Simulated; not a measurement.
Values are calculated unless marked as measured or tabulated.
Species: Bi78+. Configuration: [He] 2p1 3d2 (not the ground configuration). Level of theory: Dirac Kohn-Sham, LDA (Slater exchange, Perdew-Wang correlation), spin-unpolarised, spherical densities, point nucleus; open shells are shared between the two j in proportion to 2j + 1 (a radial shooting solver on a logarithmic mesh with Libxc functionals).

Radial electron density D(r) = 4 pi r^2 rho(r):

```
   r/bohr * D(r) (the largest magnitude, 100, reaches the edge; | marks zero)
 0.001395 |         *
 0.001717 |            *
 0.002114 |                *
 0.002603 |                     *
  0.00323 |                           *
 0.003977 |                                 *
 0.004897 |                                        *
 0.006029 |                                              *
 0.007423 |                                                   *
  0.00914 |                                                      *
  0.01125 |                                                     *
  0.01385 |                                                 *
  0.01706 |                                          *
    0.021 |                                *
  0.02586 |                       *
  0.03184 |                *
   0.0392 |             *
  0.04826 |           *
  0.05942 |           *
  0.07316 |           *
   0.0908 |          *
   0.1118 |          *
   0.1376 |       *
   0.1695 |    *
   0.2086 | *
   0.2569 |*
   0.3163 *
   0.3894 *
```

D(r) has 1 maximum, at r = 0.00982 bohr.

Run time: the run behind this needed 0.08 s on one thread (processor not recorded).
